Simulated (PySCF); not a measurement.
**Energy profile**

The step: CH₆OSi ([CH3][O][SiH3]) + HCl → SiH₃Cl ([SiH3][Cl]) + CH₄O ([CH3][OH]); bonds formed: Si1–Cl8, O2–H7; bonds broken: Si1–O2, H7–Cl8 (atoms numbered as in the saddle structure below).

Si1  (-0.956, 0.253, 0.944)
O2  (0.633, 0.128, 0.021)
C3  (0.897, -0.805, -1.035)
H4  (-0.896, 0.525, 2.392)
H5  (-2.161, 0.620, 0.170)
H6  (-1.009, -1.255, 0.903)
H7  (0.812, 1.103, -0.156)
Cl8  (-0.203, 2.546, 0.600)
H9  (1.976, -0.877, -1.163)
H10  (0.489, -1.763, -0.720)
H11  (0.418, -0.475, -1.957)
(Å)

Electronic energies by CCSD(T) at an estimated basis limit (MP2 extrapolated from triple and quadruple zeta, plus CCSD(T) − MP2 in triple zeta), on PBE0-D4/def2-TZVP structures; CH7ClOSi, closed shell; no counterpoise correction. Program: PySCF 2.14 with density fitting (its default auxiliary sets; JK sets also for MP2 and CCSD(T)). Basis: def2-TZVPP and def2-QZVPP. Cores are frozen in the correlated methods. Extrapolation: Hartree–Fock as exp(−7.88 √X), correlation as X^−2.97.

Problem. Give the profile in kJ/mol, counted from the separated reactants. (An estimate is asked for; the value comes from the calculation.)

Solution. Computed:
| point | kJ/mol |
| --- | --- |
| separated: CH6OSi (linked as [CH3][O][SiH3]; Si1, O2, C3, H4, H5, H6, H9, H10, H11; singlet) + HCl (H7, Cl8; singlet) | 0.0 |
| start structure | -25.2 |
| saddle | 52.3 |
| end structure | -22.6 |
| separated: SiH3Cl (linked as [SiH3][Cl]; Si1, H4, H5, H6, Cl8; singlet) + CH4O (linked as [CH3][OH]; O2, C3, H7, H9, H10, H11; singlet) | -6.6 |

No T1 diagnostic of these runs exceeds 0.011.

Hydrogen chloride, the by-product of chloride precursors, can attack films and sites by steps of this kind.

For scale, one of the runs: CCSD(T)/def2-TZVPP, 244 basis functions, launched by `OMP_NUM_THREADS=4 python run.py`. Hardware: 4 CPU threads of an Arm Neoverse V1, shared host. Wall time 21 min; peak host memory 4.9 GiB.
